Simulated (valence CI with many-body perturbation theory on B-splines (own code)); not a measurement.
## Ds37+: calculated level list

Level of theory: relativistic CI+MBPT: five valence electrons over a frozen Dirac-Fock core [Xe] 4f14, a basis of 7 s, 7 p, 8 d, 6 f, 4 g, 1 h functions for each j, with the one-electron correlation potential Σ1, the two-electron term Σ2, the three-electron term Σ3, Breit, model QED; selected CI, second order for the rest, scaled by the run's own slope (own B-spline code, finite nucleus).

No measured spectrum was set against this ion. As an estimate, large intervals hold to a few tenths of a per cent, small ones and those within an open d or f shell to about a per cent. Among the levels kept, up to 280 cm⁻¹ of a level comes from second order outside the variational space, and about a tenth of that is noise between levels of different J, which matters for small intervals. Only levels of the ground parity were solved; by the run's estimate the other parity begins above the list, which can be wrong where configurations are misplaced.

Levels 1 to 34 of 34, with energies above the lowest level, (5d3/2^4 5d5/2) J=5/2. "Leading %" is the weight of the configuration and term that name the level; weights of strongly mixed levels are sums over their largest components and can fall short, so below about 35 % the name and the second component can differ from the true leading terms, or belong to a minority configuration. In the jj column 3d3/2^4 stands for four electrons in 3d with j = 3/2. Lifetimes count E1, E2, E3, M1 and M2 decay at the calculated energies, and are blank where another channel may lead or the interval is too uncertain; long ones can be off by a factor of two.

| No. | Configuration | Term | J | E (eV) | Leading % | Second component | Lifetime | Leading jj |
| --- | --- | --- | --- | --- | --- | --- | --- | --- |
| 1 | 5d5 | 2D | 5/2 | 0.00 | 27 | 23 % 5d5 4P |  | 5d3/2^4 5d5/2 (98 %) |
| 2 | 5d5 | 6S | 5/2 | 30.84 | 31 | 22 % 5d5 4P | 2.15 μs | 5d3/2^3 5d5/2^2 (98 %) |
| 3 | 5d5 | 4G | 7/2 | 34.43 | 30 | 25 % 5d5 2F | 4.67 μs | 5d3/2^3 5d5/2^2 (99 %) |
| 4 | 5d5 | 4D | 3/2 | 34.92 | 38 | 26 % 5d5 4P | 2.28 μs | 5d3/2^3 5d5/2^2 (99 %) |
| 5 | 5d5 | 2H | 11/2 | 35.35 | 46 | 29 % 5d5 4G |  | 5d3/2^3 5d5/2^2 (99 %) |
| 6 | 5d5 | 2G | 9/2 | 36.73 | 36 | 23 % 5d5 4F | 1.39 ms | 5d3/2^3 5d5/2^2 (99 %) |
| 7 | 5d5 | 2D | 5/2 | 37.81 | 39 | 22 % 5d5 2F | 107 μs | 5d3/2^3 5d5/2^2 (98 %) |
| 8 | 5d5 | 2S | 1/2 | 39.06 | 36 | 34 % 5d5 4P | 402 μs | 5d3/2^3 5d5/2^2 (97 %) |
| 9 | 5d5 | 2F | 7/2 | 39.08 | 40 | 37 % 5d5 2G | 131 μs | 5d3/2^3 5d5/2^2 (99 %) |
| 10 | 5d5 | 2D | 3/2 | 44.67 | 65 | 17 % 5d5 4F | 29.8 μs | 5d3/2^3 5d5/2^2 (97 %) |
| 11 | 5d5 | 6S | 5/2 | 64.88 | 39 | 25 % 5d5 2D | 1.12 μs | 5d3/2^2 5d5/2^3 (97 %) |
| 12 | 5d5 | 4D | 7/2 | 67.76 | 52 | 42 % 5d5 4G | 1.93 μs | 5d3/2^2 5d5/2^3 (99 %) |
| 13 | 5d5 | 4G | 11/2 | 68.36 | 51 | 48 % 5d5 2I | 2.88 μs | 5d3/2^2 5d5/2^3 (99 %) |
| 14 | 5d5 | 4G | 9/2 | 68.74 | 65 | 34 % 5d5 2G | 2.87 μs | 5d3/2^2 5d5/2^3 (99 %) |
| 15 | 5d5 | 4D | 1/2 | 69.76 | 79 | 19 % 5d5 2S | 1.54 μs | 5d3/2^2 5d5/2^3 (99 %) |
| 16 | 5d5 | 2I | 13/2 | 70.33 | 100 |  | 14.4 μs | 5d3/2^2 5d5/2^3 (100 %) |
| 17 | 5d5 | 4P | 3/2 | 70.55 | 54 | 36 % 5d5 4F | 1.19 μs | 5d3/2^2 5d5/2^3 (99 %) |
| 18 | 5d5 | 2F | 5/2 | 70.76 | 42 | 33 % 5d5 4D | 2.08 μs | 5d3/2^2 5d5/2^3 (99 %) |
| 19 | 5d5 | 2H | 9/2 | 72.81 | 52 | 48 % 5d5 4F | 1.87 μs | 5d3/2^2 5d5/2^3 (100 %) |
| 20 | 5d5 | 2G | 7/2 | 73.35 | 61 | 36 % 5d5 2F | 5.84 μs | 5d3/2^2 5d5/2^3 (99 %) |
| 21 | 5d5 | 4F | 5/2 | 73.68 | 66 | 26 % 5d5 2D | 1.72 μs | 5d3/2^2 5d5/2^3 (99 %) |
| 22 | 5d5 | 2D | 3/2 | 73.74 | 82 | 17 % 5d5 4D | 4.39 μs | 5d3/2^2 5d5/2^3 (97 %) |
| 23 | 5d5 | 4P | 1/2 | 75.62 | 50 | 44 % 5d5 2P | 2.46 μs | 5d3/2^2 5d5/2^3 (95 %) |
| 24 | 5d5 | 2G | 7/2 | 76.03 | 49 | 31 % 5d5 2F | 3.52 μs | 5d3/2^2 5d5/2^3 (98 %) |
| 25 | 5d5 | 2G | 9/2 | 78.61 | 81 | 10 % 5d5 2H | 6.47 μs | 5d3/2^2 5d5/2^3 (99 %) |
| 26 | 5d5 | 2P | 3/2 | 82.58 | 74 | 23 % 5d5 2D | 6.05 μs | 5d3/2^2 5d5/2^3 (99 %) |
| 27 | 5d5 | 2D | 5/2 | 84.17 | 82 | 9 % 5d5 2F | 3.87 μs | 5d3/2^2 5d5/2^3 (98 %) |
| 28 | 5d5 | 4P | 5/2 | 102.59 | 33 | 25 % 5d5 2F | 768 ns | 5d3/2 5d5/2^4 (98 %) |
| 29 | 5d5 | 2F | 7/2 | 105.60 | 28 | 26 % 5d5 4F | 1.11 μs | 5d3/2 5d5/2^4 (99 %) |
| 30 | 5d5 | 4D | 3/2 | 106.26 | 32 | 27 % 5d5 2D | 898 ns | 5d3/2 5d5/2^4 (99 %) |
| 31 | 5d5 | 2H | 11/2 | 106.55 | 53 | 26 % 5d5 2I | 1.44 μs | 5d3/2 5d5/2^4 (99 %) |
| 32 | 5d5 | 2G | 9/2 | 108.22 | 48 | 20 % 5d5 4F | 1.55 μs | 5d3/2 5d5/2^4 (99 %) |
| 33 | 5d5 | 2D | 5/2 | 109.51 | 55 | 23 % 5d5 2F | 1.43 μs | 5d3/2 5d5/2^4 (98 %) |
| 34 | 5d5 | 2G | 7/2 | 110.46 | 48 | 37 % 5d5 2F | 1.54 μs | 5d3/2 5d5/2^4 (99 %) |

The ionisation energy to 5d4 3P_0 of the next ion comes out as 1291.6 eV (NIST: 1290 ± 4 eV (theoretical)). All 34 levels together are meant to be complete up to 110.83 eV.

Cost: the calculation behind this took 2.6 min of wall time on one thread of Intel Xeon Platinum 8559C (Emerald Rapids). The host was shared with other jobs, which can slow a run.
